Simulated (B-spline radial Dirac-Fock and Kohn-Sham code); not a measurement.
# Th⁴⁰⁺: scattering cross sections and density moments

System: Th⁴⁰⁺, [Kr] 4d10 4f4.

These are calculated numbers from a radial atomic solver; the model is Dirac-Fock densities.

```
Sum of ⟨r⟩                          : 10.39 bohr
Sum of ⟨r²⟩                         : 3.234 bohr²
Sum of ⟨1/r⟩                        : 696.17 per bohr
Langevin diamagnetic susceptibility : -2.56 × 10⁻⁶ cm³/mol
Lamb shielding (α²/3)Σ⟨1/r⟩         : 12360 ppm
```

Coherent scattering is the Thomson cross section weighted by f₀², without anomalous dispersion; incoherent scattering is Klein-Nishina weighted by S. The Lamb formula is the non-relativistic shielding expression. Electron correlation is left out. A dash stands where the photon energy is too low for the impulse approximation behind that column.

```csv
hν (keV),coherent (b),incoherent (b),incoherent per electron (b)
1,1658,–,–
2,1643,–,–
10,1262,–,–
17.4793,842.4,6.456,0.129
20,735.7,7.498,0.150
50,238.8,14.95,0.299
500,4.694,13.77,0.275
1000,1.245,10.35,0.207
```

Incoherent scattering overtakes coherent scattering between 50 and 500 keV.
